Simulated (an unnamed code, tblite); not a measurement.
Removing and adding an electron: Cu(acnac)(C2H4) (C7H12CuNO). Total charge 0; singlet. Geometry: r2SCAN-D4/def2-SVP. The unnamed code, gas phase; energy differences of separate SCF runs; the oxidised species was run as a doublet alone; the reduced species was run as a doublet alone.

```tsv
atom	x (Å)	y (Å)	z (Å)
Cu1	-0.256	1.470	-0.190
O2	-0.946	-0.003	-1.210
C3	-0.665	-1.219	-0.942
C4	-1.295	-2.257	-1.847
C5	0.164	-1.669	0.100
C6	0.850	-0.857	1.036
C7	1.730	-1.560	2.042
N8	0.781	0.463	1.053
H9	-0.520	-2.837	-2.374
H10	-1.897	-2.973	-1.266
H11	-1.936	-1.759	-2.586
H12	0.298	-2.750	0.194
H13	1.255	-2.480	2.414
H14	1.962	-0.912	2.901
H15	2.682	-1.854	1.569
H16	1.343	0.873	1.797
C17	-0.989	3.143	-0.978
C18	-0.159	3.430	0.109
H19	-0.619	3.222	-2.007
H20	-2.079	3.118	-0.866
H21	-0.582	3.653	1.096
H22	0.877	3.756	-0.045
```

The xTB rows come from tblite. LC-ωPBE has ω = 0.4 bohr⁻¹. HOMO above LUMO, or a gap near zero within one spin, warns that the state may not be the lowest or that an electron is smeared out.

```tsv
level	−HOMO (eV)	vertical IE (eV)	−LUMO (eV)	vertical EA (eV)	HOMO–LUMO gap (eV)	IE − EA (eV)	remarks
GFN1-xTB	10.43	12.87	7.40	4.74	3.03	8.13	–
GFN2-xTB	9.36	12.10	6.59	3.83	2.77	8.27	–
PBE-D4/def2-TZVP	4.79	7.40	1.42	-0.86	3.37	8.26	HOMO above zero (-1 doublet), gap within one spin near zero (+1 doublet), gap within one spin near zero (-1 doublet), restricted SCF unstable in HF (singlet)
PBE0-D4/def2-TZVP	5.77	7.43	0.46	-1.04	5.31	8.46	HOMO above zero (-1 doublet), restricted SCF unstable in HF (singlet)
LC-ωPBE/def2-TZVP	8.20	7.47	-1.72	-1.01	9.92	8.48	HOMO above zero (-1 doublet), restricted SCF unstable in HF (singlet)
```

   A HOMO above zero means that the electron is unbound at that level or that self-interaction error raises the level; the energy of removing that electron tells which. Raw xTB energy differences between charge states are shifted by several eV; the methods need an empirical correction for them. Sets without diffuse functions give affinities that are too small. A negative affinity means that the extra electron isn't bound; its size then hangs on the basis.

Wall times with 22 atoms in the input: PBE-D4/def2-TZVP single point in the unnamed code (3 runs), 11 to 58 s each on 4 threads; LC-wPBE/def2-TZVP single point in the unnamed code (3 runs), 15 to 36 s each on 4 threads; PBE0-D4/def2-TZVP single point in the unnamed code (3 runs), 24 s to 1.9 min each on 4 threads. They ran on Arm Neoverse V1. The times give a sense of scale, and aren't a controlled comparison. The hosts were shared, so the times are rough. The unnamed code was a development build.
